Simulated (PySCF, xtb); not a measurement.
C₈H₈N₂S, SMILES Cn1cccc1-c1cncs1.

GFN2-xTB run with xtb 6.7.1 at its own geometry gives an orbital gap of 2.68 eV and a dipole moment of 3.13 D.

Geometry optimised at B3LYP-D3(BJ)/def2-SVP. The structure was generated by enumeration, and PubChem lists no compound with its InChIKey, so it may never have been made. Other conformers were not sampled.

Task: What does PySCF with PBE/def2-SVP give? (An estimate is asked for; the answer gives what the named calculation found.)

Result: gap 3.15 eV (levels -4.92 and -1.77 eV), dipole 3.06 D.
